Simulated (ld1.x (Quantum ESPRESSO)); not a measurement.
Scattering properties, TM potential for As

As, norm-conserving Troullier–Martins (Kleinman–Bylander form), made with ld1.x (Quantum ESPRESSO) 7.5 (LDA (PZ), scalar-relativistic). Core [Ar], reference 3d10 4s2 4p3. Waves: 4s (bound): rc 1.55 bohr; 4p (bound): rc 1.95 bohr; 3d (bound): rc 0.75 bohr. Local part: all-electron potential smoothed inside 1.05 bohr (lloc = -1). Core correction: Bessel-smoothed model core inside 0.65 bohr.

The phase is arctan(r·u′/u) with u = r·R(r), unwrapped; energies in Ry, scanned from -5 to 5 Ry. A pole is an energy at which the radial function vanishes at the test radius. The pseudo phase is shifted by a multiple of π to meet the all-electron one at the reference energy, and phase errors are pseudo minus all-electron; the curves can meet again beyond the range given. Levels narrower than the energy grid can be missing from the lists of poles.

Question: For each channel, where are the poles, and over which energies does the pseudopotential scatter like the atom?

Answer:

```tsv
channel	radius (bohr)	reference energy (Ry)	poles, all-electron	poles, pseudo	unbroken range about the reference energy with phases within 0.05 rad	phase error 1 Ry above the reference energy (rad)
s	2.14	-1.08	0.79	0.78	below 4.6	+0.000
p	2.14	-0.39	2.25	1.89, 4.67	below 2.1	-0.010
d	2.14	-3.01	-2.96, 4.77	-2.96, 4.92	the whole range	+0.000
```

Note: ghost state, extra bound levels that the all-electron valence spectrum of the same l lacks: s at -79.8 eV. A true bound ghost makes a file unfit for plane-wave use.

Phases in the p channel:

```json
{"E (Ry)": "-5.00", "all-electron": "1.335", "pseudo": "1.333"}
{"E (Ry)": "-4.48", "all-electron": "1.317", "pseudo": "1.315"}
{"E (Ry)": "-3.96", "all-electron": "1.295", "pseudo": "1.293"}
{"E (Ry)": "-3.44", "all-electron": "1.266", "pseudo": "1.264"}
{"E (Ry)": "-2.92", "all-electron": "1.227", "pseudo": "1.224"}
{"E (Ry)": "-2.40", "all-electron": "1.169", "pseudo": "1.166"}
{"E (Ry)": "-1.88", "all-electron": "1.077", "pseudo": "1.073"}
{"E (Ry)": "-1.36", "all-electron": "0.904", "pseudo": "0.900"}
{"E (Ry)": "-0.84", "all-electron": "0.507", "pseudo": "0.504"}
{"E (Ry)": "-0.32", "all-electron": "-0.349", "pseudo": "-0.349"}
{"E (Ry)": "0.20", "all-electron": "-1.022", "pseudo": "-1.028"}
{"E (Ry)": "0.72", "all-electron": "-1.301", "pseudo": "-1.313"}
{"E (Ry)": "1.24", "all-electron": "-1.436", "pseudo": "-1.456"}
{"E (Ry)": "1.76", "all-electron": "-1.517", "pseudo": "-1.550"}
{"E (Ry)": "2.28", "all-electron": "-1.574", "pseudo": "-1.634"}
{"E (Ry)": "2.80", "all-electron": "-1.619", "pseudo": "-1.758"}
{"E (Ry)": "3.32", "all-electron": "-1.660", "pseudo": "-2.477"}
{"E (Ry)": "3.84", "all-electron": "-1.700", "pseudo": "-4.491"}
{"E (Ry)": "4.36", "all-electron": "-1.743", "pseudo": "-4.666"}
{"E (Ry)": "4.88", "all-electron": "-1.794", "pseudo": "-4.735"}
```

Run time: the calculation behind this took 1.3 s on one thread (processor not recorded).
